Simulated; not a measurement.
Reactions of C3H9O2Sb, SMILES `CC[O][SbH][O]C`.

Isolated molecules relaxed with PBE0-D4/def2-TZVP; ΔE leaves out vibrations. CCSD(T)/CBS is the MP2 limit (def2-TZVPP, def2-QZVPP) plus CCSD(T) − MP2 in def2-TZVPP, frozen cores. This one scheme is used for every species, atoms too. DFT in def2-TZVPP. No spin–orbit coupling; open shells (•) take unrestricted orbitals. Spin–orbit coupling would lower the free atoms: a little for C, O. Elements past krypton have def2 core potentials. Bonds to Sb are less sure, by a few kJ/mol each and by 10 to 20 or more in all where they break to atoms, as the def2 sets lack core-valence functions. One conformer a species, not always the lowest.

| reaction | B2PLYP (eV) | ωB97M-V (eV) | CCSD(T)/CBS(def2) (eV) |
| --- | --- | --- | --- |
| `CC[O][SbH][O]C` + SiH₄ → `C[O][SbH][SiH3]` + `CCO` | 0.16 | 0.14 | 0.15 |
| `CC[O][SbH][O]C` → 3 C• + 9 H• + 2 O• + Sb• | 55.76 | 56.42 | 56.54 |
| `CC[O][SbH][O]C` + `CCC` → `C[O][SbH][CH](C)C` + `CCO` | 0.66 | 0.60 | 0.57 |
| `CC[O][SbH][O]C` + NH₃ → `C[O][SbH][NH2]` + `CCO` | 0.31 | 0.31 | 0.35 |
| `CC[O][SbH][O]C` + H–F → `C[O][SbH][F]` + `CCO` | -0.39 | -0.39 | -0.28 |
| `CC[O][SbH][O]C` + SiH₄ → `CC[O][SbH][SiH3]` + CH₃OH | 0.14 | 0.12 | 0.11 |
| `CC[O][SbH][O]C` + CH₄ → `CC[O][SbH][CH3]` + CH₃OH | 0.63 | 0.57 | 0.57 |

Largest T1 diagnostic: 0.015, for `C[O][SbH][F]`.

Wall times of runs on species here (2 to 17 atoms): PBE0-D4/def2-TZVPP single point (14 runs), 0.15 to 8 s each on 2 to 4 threads, plus one NVIDIA H100 GPU for 4 of the runs; PBE0-D4/def2-TZVP vibrational analysis (9 runs), 1.2 s to 2.7 min each on 2 to 4 threads. They ran on AMD EPYC 7R13 or Arm Neoverse V1 (where recorded). Some hosts and some GPUs were shared with other jobs. The program was a development build.
